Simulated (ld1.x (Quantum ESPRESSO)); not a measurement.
Pseudopotential generation for astatine (At): TM, LDA (PZ), fully relativistic.

The input file (ld1.x (Quantum ESPRESSO) 7.5):

```
&input
   title='At', zed=85., rel=2, dft='PZ', iswitch=3,
   config='[Xe] 4f14 5d10 6s2 6p4 6d-2', rel_dist='average',
   nld=5, rlderiv=1.90, eminld=-4.0, emaxld=5.0, deld=0.02
 /
 &inputp
   pseudotype=2, tm=.true., lloc=-2, rcloc=1.30,
   nlcc=.false.,
   file_pseudopw='At.UPF', file_wfcaegen='ae.wfc', file_wfcncgen='nc.wfc', file_beta='beta', file_chi='chi'
 /
3
6S  1  0   2.00   0.00  1.40  1.40  0.0
6P  2  1   4.00   0.00  1.70  1.70  0.0
6D  3  2  -2.00  -0.15  1.75  1.75  0.0
 &test
   configts(1)='6s2 6p4'
 /
```

Command:

```bash
ld1.x < At.in > At.out
```

The program printed (shortened: banner, matrices, multipoles, cross overlaps and the repeated all-electron block are left out):

```
Program LD1 v.7.5
     --------------------------- All-electron run ----------------------------

     At
     dirac relativistic calculation

     atomic number is 85.00
     dft =PZ   lsd =0 sic =0 latt =0  beta=0.20 tr2=1.0E-14
     Exchange-correlation= PZ
                           (   1   1   0   0   0   0   0)
     mesh =1285 r(mesh) = 100.21809 a.u. xmin = -7.00 dx = 0.01250
     1 Ry =  13.60569312 eV, c = 137.03599908

     n l j   nl                  e(Ry)          e(Ha)          e(eV)
     Spin orbit split results
     1 0 0.5 1S 1( 2.00)     -7033.3754     -3516.6877    -95693.9467
     2 0 0.5 2S 1( 2.00)     -1274.4914      -637.2457    -17340.3383
     2 1 0.5 2P 1( 2.00)     -1225.7986      -612.8993    -16677.8396
     2 1 1.5 2P 1( 4.00)     -1034.8457      -517.4229    -14079.7931
     3 0 0.5 3S 1( 2.00)      -311.3761      -155.6880     -4236.4870
     3 1 0.5 3P 1( 2.00)      -289.3168      -144.6584     -3936.3563
     3 1 1.5 3P 1( 4.00)      -246.2769      -123.1384     -3350.7679
     4 0 0.5 4S 1( 2.00)       -73.7694       -36.8847     -1003.6843
     4 1 0.5 4P 1( 2.00)       -64.1010       -32.0505      -872.1389
     4 1 1.5 4P 1( 4.00)       -53.3332       -26.6666      -725.6357
     3 2 1.5 3D 1( 4.00)      -210.3243      -105.1621     -2861.6073
     3 2 2.5 3D 1( 6.00)      -201.2698      -100.6349     -2738.4155
     5 0 0.5 5S 1( 2.00)       -14.3309        -7.1654      -194.9817
     5 1 0.5 5P 1( 2.00)       -10.8666        -5.4333      -147.8472
     5 1 1.5 5P 1( 4.00)        -8.6544        -4.3272      -117.7496
     4 2 1.5 4D 1( 4.00)       -37.6536       -18.8268      -512.3035
     4 2 2.5 4D 1( 6.00)       -35.6461       -17.8231      -484.9899
     4 3 2.5 4F 1( 6.00)       -15.1896        -7.5948      -206.6644
     4 3 3.5 4F 1( 8.00)       -14.7119        -7.3559      -200.1656
     5 2 1.5 5D 1( 4.00)        -3.7364        -1.8682       -50.8357
     5 2 2.5 5D 1( 6.00)        -3.4462        -1.7231       -46.8884
     6 0 0.5 6S 1( 2.00)        -2.0609        -1.0305       -28.0405
     6 1 0.5 6P 1( 1.33)        -1.2641        -0.6320       -17.1983
     6 1 1.5 6P 1( 2.67)        -1.0127        -0.5064       -13.7790
     Averaged results
     1 0     1S 1( 2.00)     -7033.3754     -3516.6877    -95693.9467
     2 0     2S 1( 2.00)     -1274.4914      -637.2457    -17340.3383
     2 1     2P 1( 6.00)     -1098.4967      -549.2483    -14945.8086
     3 0     3S 1( 2.00)      -311.3761      -155.6880     -4236.4870
     3 1     3P 1( 6.00)      -260.6235      -130.3118     -3545.9640
     4 0     4S 1( 2.00)       -73.7694       -36.8847     -1003.6843
     4 1     4P 1( 6.00)       -56.9225       -28.4613      -774.4701
     3 2     3D 1(10.00)      -204.8916      -102.4458     -2787.6923
     5 0     5S 1( 2.00)       -14.3309        -7.1654      -194.9817
     5 1     5P 1( 6.00)        -9.3918        -4.6959      -127.7821
     4 2     4D 1(10.00)       -36.4491       -18.2246      -495.9154
     4 3     4F 1(14.00)       -14.9166        -7.4583      -202.9508
     5 2     5D 1(10.00)        -3.5623        -1.7811       -48.4673
     6 0     6S 1( 2.00)        -2.0609        -1.0305       -28.0405
     6 1     6P 1( 4.00)        -1.0965        -0.5483       -14.9188

     final scf error:  3.0E-15 reached in  26 iterations

     Etot =  -45830.389694 Ry,  -22915.194847 Ha, -623554.217885 eV

     Ekin =   54117.693938 Ry,   27058.846969 Ha,  736308.736241 eV
     Encl = -116602.722494 Ry,  -58301.361247 Ha,-1586460.859564 eV
     Eh   =   17461.188346 Ry,    8730.594173 Ha,  237571.570201 eV
     Exc  =    -806.549484 Ry,    -403.274742 Ha,  -10973.664762 eV

     normalization and overlap integrals

     s(1S/1S) =  1.000000  <r> =   0.0153  <r2> =    0.0003  r(max) =   0.0093
     s(2S/2S) =  1.000000  <r> =   0.0636  <r2> =    0.0049  r(max) =   0.0547
     s(2P/2P) =  1.000000  <r> =   0.0520  <r2> =    0.0034  r(max) =   0.0400
     s(2P/2P) =  1.000000  <r> =   0.0613  <r2> =    0.0046  r(max) =   0.0477
     s(3S/3S) =  1.000000  <r> =   0.1654  <r2> =    0.0314  r(max) =   0.1545
     s(3P/3P) =  1.000000  <r> =   0.1560  <r2> =    0.0285  r(max) =   0.1433
     s(3P/3P) =  1.000000  <r> =   0.1729  <r2> =    0.0347  r(max) =   0.1584
     s(4S/4S) =  1.000000  <r> =   0.3633  <r2> =    0.1491  r(max) =   0.3438
     s(4P/4P) =  1.000000  <r> =   0.3634  <r2> =    0.1504  r(max) =   0.3395
     s(4P/4P) =  1.000000  <r> =   0.3986  <r2> =    0.1806  r(max) =   0.3753
     s(3D/3D) =  1.000000  <r> =   0.1498  <r2> =    0.0263  r(max) =   0.1234
     s(3D/3D) =  1.000000  <r> =   0.1549  <r2> =    0.0280  r(max) =   0.1281
     s(5S/5S) =  1.000000  <r> =   0.7886  <r2> =    0.6964  r(max) =   0.7370
     s(5P/5P) =  1.000000  <r> =   0.8338  <r2> =    0.7828  r(max) =   0.7652
     s(5P/5P) =  1.000000  <r> =   0.9204  <r2> =    0.9538  r(max) =   0.8456
     s(4D/4D) =  1.000000  <r> =   0.4002  <r2> =    0.1849  r(max) =   0.3614
     s(4D/4D) =  1.000000  <r> =   0.4113  <r2> =    0.1950  r(max) =   0.3753
     s(4F/4F) =  1.000000  <r> =   0.4150  <r2> =    0.2045  r(max) =   0.3270
     s(4F/4F) =  1.000000  <r> =   0.4209  <r2> =    0.2103  r(max) =   0.3312
     s(5D/5D) =  1.000000  <r> =   1.1015  <r2> =    1.3925  r(max) =   0.9463
     s(5D/5D) =  1.000000  <r> =   1.1387  <r2> =    1.4894  r(max) =   0.9825
     s(6S/6S) =  1.000000  <r> =   1.9202  <r2> =    4.1423  r(max) =   1.7029
     s(6P/6P) =  1.000000  <r> =   2.2640  <r2> =    5.8096  r(max) =   1.9539
     s(6P/6P) =  1.000000  <r> =   2.5616  <r2> =    7.4363  r(max) =   2.1866

     ------------------------ End of All-electron run ------------------------

     --------------------- Generating NC pseudopotential ---------------------

      Generating local potential from pseudized AE potential:
      Matching radius rcloc =   1.3000
      Enforcing V''(0)=0 (lloc=-2)

      Local pseudo, rcloc= 1.293 Estimated cut-off energy=    19.02 Ry

     Fully relativistic calculation: |psi|^2

     Wfc 6S LC norm =  0.99984290 SC norm =  0.00015094 missing  0.00000616

     Wfc 6P LC norm =  0.99988923 SC norm =  0.00011014 missing  0.00000063

     Wfc 6P LC norm =  0.99991422 SC norm =  0.00007567 missing  0.00001012

      Wfc   6S  rcut= 1.394  Using Troullier-Martins method

      Wfc   6P  rcut= 1.703  Using Troullier-Martins method

      Wfc   6P  rcut= 1.703  Using Troullier-Martins method

      Wfc   6D  rcut= 1.746  Using Troullier-Martins method

      Wfc   6D  rcut= 1.746  Using Troullier-Martins method

     ------------------- End of pseudopotential generation -------------------

     Computing logarithmic derivative in   1.89386
     Computing logarithmic derivative in   1.89386
     Computing the partial wave expansion
     R is outside the sphere for l=    0 j= 0.50
     R is outside the sphere for l=    1 j= 0.50
     R is outside the sphere for l=    1 j= 1.50
     R is outside the sphere for l=    2 j= 1.50
     R is outside the sphere for l=    2 j= 2.50

     ---------------------- Testing the pseudopotential ----------------------

     At
     dirac relativistic calculation

     atomic number is 85.00   valence charge is  7.00
     dft =PZ   lsd =0 sic =0 latt =0  beta=0.20 tr2=1.0E-14
     mesh =1285 r(mesh) = 100.21809 xmin = -7.00 dx = 0.01250

     n l  j  nl             e AE (Ry)       e PS (Ry)    De AE-PS (Ry)
     1 0 0.5 6S   1( 2.00)       -2.06094       -2.06092       -0.00001
     2 1 0.5 6P   1( 1.33)       -1.26405       -1.26403       -0.00002
     2 1 1.5 6P   1( 2.67)       -1.01274       -1.01273       -0.00000

     eps = 1.4E-16  iter =  8

     Etot =  -45830.389694 Ry,  -22915.194847 Ha, -623554.217885 eV
     Etotps =   -21.622461 Ry,     -10.811231 Ha,    -294.188574 eV

     Ekin =       6.237470 Ry,       3.118735 Ha,      84.865106 eV
     Encl =     -45.005386 Ry,     -22.502693 Ha,    -612.329474 eV
     Ehrt =      14.192682 Ry,       7.096341 Ha,     193.101273 eV
     Ecxc =      -3.544078 Ry,      -1.772039 Ha,     -48.219631 eV
     Epseu=       6.496850 Ry,       3.248425 Ha,      88.394153 eV

     ---------------------- End of pseudopotential test ----------------------
```

Note: ghost states, extra bound levels that the all-electron valence spectrum of the same l lacks: d3/2 at -142.1 eV, d5/2 at -103.8 eV, s at -68.3 eV, p3/2 at -15.4 eV. A true bound ghost makes a file unfit for plane-wave use.

Generation and configuration tests took about 4.2 s on one core of a shared server CPU.

Transferability test of the new file with ld1.x, input:

```
&input
   title='At', zed=85., rel=2, dft='PZ', iswitch=2,
   config='[Xe] 4f14 5d10 6s2 6p4 6d-2', rel_dist='average'
 /
 &test
   file_pseudo='At.UPF', nconf=8,
   configts(1)='6s2 6p4',
   configts(2)='6s2 6p5',
   configts(3)='6s2 6p3',
   configts(4)='6s2 6p2',
   configts(5)='6s1 6p5',
   configts(6)='6s2 6p4.5',
   configts(7)='6s2 6p1',
   configts(8)='6s2 6p5.3'
 /
```

```bash
ld1.x < At.test.in > At.test.out
```

Pseudopotential blocks of its output, shortened (energy terms left out; the distinct warnings before each block abridged to one line each):

```
     ---------------------- Testing the pseudopotential ----------------------

     n l  j  nl             e AE (Ry)       e PS (Ry)    De AE-PS (Ry)
     1 0 0.5 6S   1( 2.00)       -2.06094       -2.06092       -0.00001
     2 1 0.5 6P   1( 1.33)       -1.26405       -1.26403       -0.00002
     2 1 1.5 6P   1( 2.67)       -1.01274       -1.01273       -0.00000

     eps = 7.0E-15  iter =  9

     Etot =  -45830.389694 Ry,  -22915.194847 Ha, -623554.217885 eV
     Etotps =   -21.622462 Ry,     -10.811231 Ha,    -294.188577 eV

     ---------------------- End of pseudopotential test ----------------------

          BEWARE! Errors in PS-KS equations
     Warning: n=1, l=0 expected 0 nodes, found 1
     Warning: n=2, l=1 expected 0 nodes, found 1
     ---------------------- Testing the pseudopotential ----------------------

     n l  j  nl             e AE (Ry)       e PS (Ry)    De AE-PS (Ry)
     1 0 0.5 6S   1( 2.00)       -1.43478       -2.65174        1.21696  !
     2 1 0.5 6P   1( 1.67)       -0.66807       -0.75992        0.09185  !
     2 1 1.5 6P   1( 3.33)       -0.44598       -0.43287       -0.01311  !

     eps = 4.5E-16  iter = 23

     Etot =  -45831.191941 Ry,  -22915.595971 Ha, -623565.133011 eV
     Etotps =    -8.897934 Ry,      -4.448967 Ha,    -121.062564 eV
     dEtot_ae =      -0.802247 Ry
     dEtot_ps =      12.724527 Ry,   Delta E=     -13.526774 Ry

     ---------------------- End of pseudopotential test ----------------------

          ---------------------- Testing the pseudopotential ----------------------

     n l  j  nl             e AE (Ry)       e PS (Ry)    De AE-PS (Ry)
     1 0 0.5 6S   1( 2.00)       -2.75395       -2.77142        0.01746  !
     2 1 0.5 6P   1( 1.00)       -1.92308       -1.93562        0.01253  !
     2 1 1.5 6P   1( 2.00)       -1.64093       -1.64631        0.00538  !

     eps = 4.4E-16  iter =  9

     Etot =  -45828.978422 Ry,  -22914.489211 Ha, -623535.016549 eV
     Etotps =   -20.204902 Ry,     -10.102451 Ha,    -274.901693 eV
     dEtot_ae =       1.411272 Ry
     dEtot_ps =       1.417560 Ry,   Delta E=      -0.006288 Ry

     ---------------------- End of pseudopotential test ----------------------

          ---------------------- Testing the pseudopotential ----------------------

     n l  j  nl             e AE (Ry)       e PS (Ry)    De AE-PS (Ry)
     1 0 0.5 6S   1( 2.00)       -3.49811       -3.51312        0.01501  !
     2 1 0.5 6P   1( 0.67)       -2.63089       -2.64293        0.01205  !
     2 1 1.5 6P   1( 1.33)       -2.31643       -2.31304       -0.00339

     eps = 7.0E-15  iter = 14

     Etot =  -45826.903858 Ry,  -22913.451929 Ha, -623506.790667 eV
     Etotps =   -18.124903 Ry,      -9.062452 Ha,    -246.601870 eV
     dEtot_ae =       3.485836 Ry
     dEtot_ps =       3.497558 Ry,   Delta E=      -0.011722 Ry

     ---------------------- End of pseudopotential test ----------------------

          ---------------------- Testing the pseudopotential ----------------------

     n l  j  nl             e AE (Ry)       e PS (Ry)    De AE-PS (Ry)
     1 0 0.5 6S   1( 1.00)       -2.13352       -2.15211        0.01859  !
     2 1 0.5 6P   1( 1.67)       -1.32226       -1.33691        0.01465  !
     2 1 1.5 6P   1( 3.33)       -1.06037       -1.06936        0.00899  !

     eps = 3.4E-15  iter =  9

     Etot =  -45829.414488 Ry,  -22914.707244 Ha, -623540.949529 eV
     Etotps =   -20.641885 Ry,     -10.320943 Ha,    -280.847158 eV
     dEtot_ae =       0.975206 Ry
     dEtot_ps =       0.980576 Ry,   Delta E=      -0.005370 Ry

     ---------------------- End of pseudopotential test ----------------------

          BEWARE! Errors in PS-KS equations
     ---------------------- Testing the pseudopotential ----------------------

     n l  j  nl             e AE (Ry)       e PS (Ry)    De AE-PS (Ry)
     1 0 0.5 6S   1( 2.00)       -1.73808       -2.65174        0.91366  !
     2 1 0.5 6P   1( 1.50)       -0.95691       -0.92386       -0.03306  !
     2 1 1.5 6P   1( 3.00)       -0.72044       -0.73044        0.01000  !

     eps = 9.8E-15  iter = 58

     Etot =  -45830.862940 Ry,  -22915.431470 Ha, -623560.656721 eV
     Etotps =    -9.765621 Ry,      -4.882811 Ha,    -132.868047 eV
     dEtot_ae =      -0.473246 Ry
     dEtot_ps =      11.856840 Ry,   Delta E=     -12.330086 Ry

     ---------------------- End of pseudopotential test ----------------------

          BEWARE! Errors in PS-KS equations
     ---------------------- Testing the pseudopotential ----------------------

     n l  j  nl             e AE (Ry)       e PS (Ry)    De AE-PS (Ry)
     1 0 0.5 6S   1( 2.00)       -4.28354       -4.80130        0.51777  !
     2 1 0.5 6P   1( 0.33)       -3.37795       -3.87972        0.50177  !
     2 1 1.5 6P   1( 0.67)       -3.02945       -3.72979        0.70035  !

     eps = 2.5E-15  iter = 63

     Etot =  -45824.123235 Ry,  -22912.061617 Ha, -623468.958363 eV
     Etotps =   -15.677576 Ry,      -7.838788 Ha,    -213.304286 eV
     dEtot_ae =       6.266459 Ry
     dEtot_ps =       5.944886 Ry,   Delta E=       0.321574 Ry

     ---------------------- End of pseudopotential test ----------------------

          BEWARE! Errors in PS-KS equations
     ---------------------- Testing the pseudopotential ----------------------

     n l  j  nl             e AE (Ry)       e PS (Ry)    De AE-PS (Ry)
     1 0 0.5 6S   1( 2.00)       -1.26410       -0.53080       -0.73330  !
     2 1 0.5 6P   1( 1.77)       -0.50525       -0.87153        0.36628  !
     2 1 1.5 6P   1( 3.53)       -0.29150       -0.76012        0.46861  !

     eps = 2.7E-15  iter = 25

     Etot =  -45831.324145 Ry,  -22915.662072 Ha, -623566.931733 eV
     Etotps =    -5.287051 Ry,      -2.643526 Ha,     -71.933997 eV
     dEtot_ae =      -0.934451 Ry
     dEtot_ps =      16.335410 Ry,   Delta E=     -17.269861 Ry

     ---------------------- End of pseudopotential test ----------------------
```
